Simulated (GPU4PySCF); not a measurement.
PVDF trimer (C7H10F6), SMILES CC(F)(CC(CC(F)(C)F)(F)F)F. Atoms are numbered in the order given.

```xyz
23

C      2.7900    -0.7454     1.1319
C      2.5829    -0.0009    -0.1583
F      2.8124     1.3339     0.0495
F      3.5438    -0.4020    -1.0611
C      1.2488    -0.1647    -0.8716
C      0.0000     0.0000    -0.0266
F     -0.1287    -1.0853     0.8042
F      0.1287     1.0853     0.8042
C     -1.2488     0.1647    -0.8716
C     -2.5829     0.0009    -0.1583
C     -2.7900     0.7454     1.1319
F     -2.8124    -1.3339     0.0495
F     -3.5438     0.4020    -1.0611
H      2.1093    -0.3722     1.8908
H      2.6118    -1.8072     0.9831
H      3.8172    -0.5887     1.4525
H      1.2304     0.5611    -1.6832
H      1.2162    -1.1609    -1.3087
H     -1.2304    -0.5611    -1.6832
H     -1.2162     1.1609    -1.3087
H     -2.1093     0.3722     1.8908
H     -2.6118     1.8072     0.9831
H     -3.8172     0.5887     1.4525
```

Geometry optimised at ωB97M-D3(BJ)/def2-TZVP. Other conformers were not sampled.

Computed with PBE/def2-TZVPD (GPU4PySCF).

Mulliken values depend strongly on the basis, most of all with diffuse functions as here. ESP charges are fitted to the potential on shells at 1.4 to 2.0 van der Waals radii. Atomic charges (e):

```tsv
atom	RESP (one stage)	IAO	meta-Löwdin	ESP fit	MBIS	Mulliken
C1	-0.34	-0.47	-0.38	-0.53	-0.70	-1.11
C2	0.43	0.57	0.54	0.67	0.70	1.12
F3	-0.21	-0.30	-0.29	-0.25	-0.24	-0.29
F4	-0.23	-0.31	-0.29	-0.26	-0.25	-0.31
C5	-0.15	-0.34	-0.27	-0.55	-0.70	-1.07
C6	0.30	0.55	0.53	0.68	0.73	1.49
F7	-0.18	-0.30	-0.28	-0.24	-0.23	-0.34
F8	-0.18	-0.30	-0.28	-0.24	-0.23	-0.34
C9	-0.14	-0.34	-0.27	-0.55	-0.70	-1.07
C10	0.42	0.57	0.54	0.67	0.70	1.12
C11	-0.33	-0.47	-0.38	-0.54	-0.70	-1.11
F12	-0.21	-0.30	-0.29	-0.25	-0.24	-0.29
F13	-0.23	-0.31	-0.29	-0.26	-0.25	-0.31
H14	0.12	0.17	0.14	0.16	0.21	0.30
H15	0.11	0.17	0.14	0.16	0.20	0.27
H16	0.13	0.17	0.14	0.16	0.20	0.21
H17	0.08	0.18	0.14	0.17	0.22	0.26
H18	0.10	0.18	0.15	0.17	0.22	0.21
H19	0.08	0.18	0.14	0.17	0.22	0.26
H20	0.09	0.18	0.15	0.17	0.22	0.21
H21	0.12	0.17	0.14	0.16	0.21	0.30
H22	0.11	0.17	0.14	0.16	0.20	0.27
H23	0.12	0.17	0.14	0.16	0.20	0.21
```
